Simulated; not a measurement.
Charge is removed step by step from the 7p (averaged over the sub-levels emptied) level of Lv, starting from [Rn] 5f14 6d10 7s2 7p4. All-electron calculation, Dirac Kohn-Sham, PBE, spin-unpolarised, spherical densities, finite nucleus; open shells are shared between the two j in proportion to 2j + 1; Fermi nuclear charge, rms radius 6.12 fm (estimated from 0.836 A^(1/3) + 0.57 fm). Program: a radial shooting solver on a logarithmic mesh with Libxc functionals.

| removed (e) | E - E(0) (eV) | eigenvalue (eV) | E minus straight line (eV) |
|---|---|---|---|
| 0 | 0.000 | -6.193 | 0.000 |
| 0.125 | 0.824 | -6.988 | -0.368 |
| 0.25 | 1.748 | -7.803 | -0.636 |
| 0.375 | 2.775 | -8.637 | -0.800 |
| 0.5 | 3.908 | -9.489 | -0.859 |
| 0.625 | 5.148 | -10.358 | -0.811 |
| 0.75 | 6.498 | -11.243 | -0.653 |
| 0.875 | 7.959 | -12.142 | -0.383 |
| 1 | 9.534 | -13.055 | 0.000 |

Removing the whole electron costs 9.534 eV by Delta-SCF, against 6.193 eV from minus the eigenvalue at the starting occupation. Slater's transition state (half an electron removed) gives 9.489 eV. Integrating minus the eigenvalue over the occupation (Janak's theorem) gives 9.534 eV. The mean slope of the eigenvalue, de/dn, is 6.86 eV per electron.

Run times: 9 timed runs behind this took 0.24 to 0.44 s of wall time each (median 0.34 s), on one thread (processor not recorded).
